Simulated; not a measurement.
Results of a calculation; reference values are marked as such.
All-electron atom: Fl in [Rn] 5f14 6d10 7s2 7p2 (a chosen configuration; the ground configuration is not known). Code: a radial shooting solver on a logarithmic mesh with Libxc functionals. Model: non-relativistic Kohn-Sham, TPSS, spin-polarised, spherical densities, point nucleus; open shells are filled with parallel spins first (spin-orbit coupling, left out, can overturn this in heavy ions); meta-GGA in the generalised Kohn-Sham scheme; relativity is left out, which matters for an element this heavy.

Normalised radial functions P(r) = r R(r), r in bohr:

| r | 6p up | 7s up | 7p up |
|---|---|---|---|
| 0.001382 | 0.0032 | 0.0223 | 0.0009 |
| 0.001903 | 0.0059 | 0.0289 | 0.0016 |
| 0.002642 | 0.0109 | 0.0366 | 0.0030 |
| 0.003668 | 0.0198 | 0.0445 | 0.0054 |
| 0.005091 | 0.0351 | 0.0508 | 0.0096 |
| 0.007011 | 0.0594 | 0.0525 | 0.0163 |
| 0.009733 | 0.0971 | 0.0450 | 0.0267 |
| 0.01351 | 0.1480 | 0.0231 | 0.0406 |
| 0.01876 | 0.2025 | -0.0149 | 0.0556 |
| 0.02604 | 0.2322 | -0.0597 | 0.0637 |
| 0.03586 | 0.1892 | -0.0842 | 0.0519 |
| 0.04978 | 0.0284 | -0.0536 | 0.0077 |
| 0.0691 | -0.2079 | 0.0396 | -0.0572 |
| 0.09592 | -0.3153 | 0.1155 | -0.0864 |
| 0.1321 | -0.0760 | 0.0528 | -0.0202 |
| 0.1834 | 0.3548 | -0.1178 | 0.0978 |
| 0.2546 | 0.3265 | -0.1219 | 0.0873 |
| 0.3534 | -0.3221 | 0.1243 | -0.0920 |
| 0.4866 | -0.5953 | 0.1961 | -0.1561 |
| 0.6756 | 0.1483 | -0.1255 | 0.0644 |
| 0.9378 | 1.0020 | -0.3313 | 0.2611 |
| 1.302 | 1.0088 | -0.0171 | 0.1062 |
| 1.793 | 0.5110 | 0.4674 | -0.2617 |
| 2.489 | 0.1376 | 0.6826 | -0.5468 |
| 3.455 | 0.0190 | 0.5392 | -0.5752 |
| 4.796 | 0.0011 | 0.2564 | -0.3884 |
| 6.605 | 0.0000 | 0.0712 | -0.1738 |
| 9.169 | 0.0000 | 0.0102 | -0.0494 |
| 12.73 | 0.0000 | 0.0006 | -0.0075 |

6p up: eigenvalue -68.285 eV, 4 radial nodes at r = 0.0519, 0.140, 0.305, 0.644 bohr, <r> = 1.20 bohr, 90 % of the charge inside 1.70 bohr. 7s up: eigenvalue -8.990 eV, 6 radial nodes at r = 0.0167, 0.0611, 0.147, 0.304, 0.608, 1.32 bohr, <r> = 2.92 bohr, 90 % of the charge inside 4.24 bohr. 7p up: eigenvalue -4.007 eV, 5 radial nodes at r = 0.0519, 0.140, 0.303, 0.627, 1.44 bohr, <r> = 3.63 bohr, 90 % of the charge inside 5.38 bohr.

The run behind this took 0.3 s of wall time on one thread (processor not recorded).
